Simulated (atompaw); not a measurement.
## Pseudopotential generation for Re (Z = 75): PAW (atompaw), LDA (PW92), scalar-relativistic.

Input for atompaw 4.2.0.5:

```
Re 75
LDA-PW scalarrelativistic loggrid 2001 logderivrange -2 5 176
6 6 5 4 0 0
6 1 0
5 2 5
0 0 0
c
c
c
c
c
v
c
c
c
c
v
c
c
v
c
2
3.00 2.40 2.30 2.95
y
-0.1
n
y
1.2
n
y
0.05
n
custom rrkj gramschmidtortho besselshape
bessel
2.75
2.75
3.00
3.00
3.00
2.05
PWSCFOUT
UPFDX 0.0125d0 UPFXMIN -7.d0 UPFZMESH 75.d0
END
```

Command:

```bash
atompaw < Re.input > Re.log
```

The program printed (summary file):

```
Completed calculations for Re (AE)

 Exchange-correlation type: LDA, Perdew-Wang correlation

 Radial integration grid is logarithmic
 r0 =   9.1227854E-05 h =   6.8420890E-03   n =      2001 rmax =   8.0000000E+01

 Scalar relativistic calculation

 AEatom converged in  38 iterations
   nz     =  75.00
   delta  =       7.080771076488E-15

 All Electron Orbital energies:
  n  l      occupancy      energy
  1  0      2.0000000E+00 -5.2630800E+03
  2  0      2.0000000E+00 -9.1260585E+02
  3  0      2.0000000E+00 -2.1125005E+02
  4  0      2.0000000E+00 -4.4035043E+01
  5  0      2.0000000E+00 -6.2847345E+00
  6  0      2.0000000E+00 -4.5234501E-01
  2  1      6.0000000E+00 -7.9668180E+02
  3  1      6.0000000E+00 -1.7707527E+02
  4  1      6.0000000E+00 -3.2821566E+01
  5  1      6.0000000E+00 -3.4699969E+00
  6  1      0.0000000E+00 -1.0530784E-01
  3  2      1.0000000E+01 -1.3827874E+02
  4  2      1.0000000E+01 -1.8754928E+01
  5  2      5.0000000E+00 -4.0942469E-01
  4  3      1.4000000E+01 -3.1305978E+00

 Total energy
   Total                    :   -33365.20557456538518

 ---
 Completed calculations for Re (SC)

 Exchange-correlation type: LDA, Perdew-Wang correlation

 Radial integration grid is logarithmic
 r0 =   9.1227854E-05 h =   6.8420890E-03   n =      2001 rmax =   8.0000000E+01

 Scalar relativistic calculation

 SCatom converged in   4 iterations
   nz     =  75.00
   delta  =       3.864603926210E-19

 Valence Electron Orbital energies:
  n  l      occupancy      energy
   6  0      2.0000000E+00 -4.5234501E-01
   6  1      0.0000000E+00 -1.0530784E-01
   5  2      5.0000000E+00 -4.0942468E-01

 Total energy
   Total                    :   -33365.20557452864159
   Valence                  :     -655.56561818052592

 PAW parameters:
       lmax =            2
         rc =    3.0181283919792654
        irc =         1522
   rc_shape =    2.4081054225541427
    rc_vloc =    2.3112446404695830
    rc_core =    2.9568071113954466
   Vloc: truncated form - Vps(r)=A.sin(qr)/r for r<rc
   Projector type: RRKJ pseudization + Gram-Schmidt ortho.
   Bessel compensation charge shape zeroed at   2.4081E+00

 Number of basis functions     6
 No.   n  nodes  l      Energy         Cp coeff         Occ
  1    6    5    0   -0.4523450E+00  0.1000000E+01  0.2000000E+01
  2  999    6    0   -0.1000000E+00  0.2700814E-02  0.0000000E+00
  3    6    4    1   -0.1053078E+00  0.1000000E+01  0.0000000E+00
  4  999    5    1    0.1200000E+01  0.4888178E-01  0.0000000E+00
  5    5    2    2   -0.4094247E+00  0.1000000E+01  0.5000000E+01
  6  999    3    2    0.5000000E-01  0.4342880E+00  0.0000000E+00

 Eigenvalues of overlap operator (in the basis of projectors):
    1        2.85543223E-02
    2        1.82122939E-01
    3        2.75357835E-01
    4        1.05382712E+00
    5        5.56159310E+00
    6        5.56599433E+00

 Orbital leakage outside PAW augmentation regions
   orb  is_core?  %out_of_sphere
   1 0    T           0.00
   2 0    T           0.00
   3 0    T          -0.00
   4 0    T          -0.00
   5 0    T           0.01
   6 0    F          45.48
   2 1    T           0.00
   3 1    T           0.00
   4 1    T           0.00
   5 1    T           0.15
   6 1    F          81.07
   3 2    T           0.00
   4 2    T           0.00
   5 2    F          11.03
   4 3    T           0.00

 Summary of PAW energies
   Total valence energy     :   -655.56583777402852
   Smooth energy            :     12.37149030529975
   One center               :   -667.93732807932827
   Smooth kinetic           :      6.31531374100959
   Vloc energy              :      1.03109079545082
   Smooth exch-corr         :     -2.83807347276890
   One-center xc            :   -638.69174925343168
```

The run took about 13 s on one core of a shared server CPU.
